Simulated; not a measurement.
Cost and result for the atomization energy of C₂H₇BSiZn (`[CH3][Zn][CH]1B[SiH2]1`) (12 atoms, 12 bonds).

```xyz
12

C    -1.087    0.036   -2.323
Zn   -0.171    0.306   -0.639
C     0.820    0.828    0.989
B     1.852   -0.127    1.415
Si    0.049   -0.690    1.849
H    -2.166    0.139   -2.195
H    -0.882   -0.966   -2.705
H    -0.755    0.762   -3.068
H     0.814    1.918    0.981
H     3.017   -0.180    1.640
H    -0.846   -1.435    0.896
H    -0.645   -0.592    3.160
```

The species carries charge 0 and has multiplicity 1. For Zn the d shell is correlated and the shells below it are frozen. Scalar relativity is left out up to krypton. Geometry: relaxed with PBE0-D4/def2-TZVP. It is one conformer, not always the lowest. Program: an electronic-structure code. All runs use 4 threads of an Intel Xeon Platinum 8488C on a shared host. Times are those of one run each, without the atoms' runs, and a repeat can differ threefold. Electronic energies, without spin–orbit coupling; frozen cores. CCSD(T)/CBS adds CCSD(T) − MP2 in def2-TZVPP to the MP2 limit, and its time is that of the two runs behind it. T1 = 0.014. With those shells the extrapolation isn't a true limit. B3LYP takes the VWN-RPA correlation (the form of Gaussian; ORCA's B3LYP/G). HSE06 is the plane-wave form, built on full-range PBE exchange.

CCSD(T)/CBS is a level of theory with its own doubt, some kJ/mol a heavy atom from the limit and from the frozen cores, so smaller differences don't rank the functionals.

```csv
level,functions,wall time
revPBE-D4/def2-TZVPP,297,2.1 s
BLYP-D4/def2-TZVPP,297,2.5 s
HSE06-D4/def2-TZVPP,297,4 s
CAM-B3LYP-D4/def2-TZVPP,297,4.4 s
r2SCANh-D4/def2-TZVPP,297,4.8 s
B3LYP-D4/def2-TZVPP (with forces),297,6 s
CCSD(T)/def2-SVP,126,6 s
B2PLYP/def2-TZVPP,297,6.5 s
B97M-V/def2-TZVPP,297,7.5 s
ωB97M-V/def2-TZVPP (with forces),297,11 s
MP2/def2-QZVPP,551,26 s
CCSD(T)/def2-TZVPP,297,3.4 min
CCSD(T)/CBS(def2),–,3.8 min
```

(1) What atomization energy does each give, and how far from CCSD(T)/CBS? (An estimate is asked.)

Answers

(1) The calculation gave: 
```
                            level  atomization (kcal/mol)  difference from CCSD(T)/CBS  per bond
             revPBE-D4/def2-TZVPP                   940.7                         -4.5      -0.4
               BLYP-D4/def2-TZVPP                   933.9                        -11.3      -0.9
              HSE06-D4/def2-TZVPP                   954.8                          9.6       0.8
          CAM-B3LYP-D4/def2-TZVPP                   948.3                          3.1       0.3
            r2SCANh-D4/def2-TZVPP                   955.2                         10.0       0.8
B3LYP-D4/def2-TZVPP (with forces)                   942.4                         -2.8      -0.2
                 CCSD(T)/def2-SVP                   899.2                        -46.0      -3.8
                B2PLYP/def2-TZVPP                   935.0                        -10.2      -0.8
                B97M-V/def2-TZVPP                   954.1                          8.9       0.7
 ωB97M-V/def2-TZVPP (with forces)                   951.3                          6.1       0.5
                   MP2/def2-QZVPP                   951.0                          5.8       0.5
               CCSD(T)/def2-TZVPP                   923.6                        -21.6      -1.8
                CCSD(T)/CBS(def2)                   945.2                          0.0       0.0
```

The D4 term adds +9.8 kcal/mol with B3LYP and +5.2 kcal/mol with PBE0; it sums over pairs of atoms, weighted by their polarisabilities, and B3LYP, whose exchange is more repulsive, gets the larger term. Leaving LDA and LC-ωPBE aside and taking each functional with its dispersion term where it has one, the values, not all of them listed here, spread over 37.3 kcal/mol, from BHLYP-D4 to PBE-D4. LDA lies +121.7 kcal/mol from PBE without D4, its usual overbinding. In def2-TZVPP, CCSD(T) changes the Hartree–Fock value by +218.0 kcal/mol (the triples alone add +14.4 kcal/mol) and MP2 changes it by +232.4 kcal/mol; breaking electron pairs costs correlation energy, which Hartree–Fock lacks.
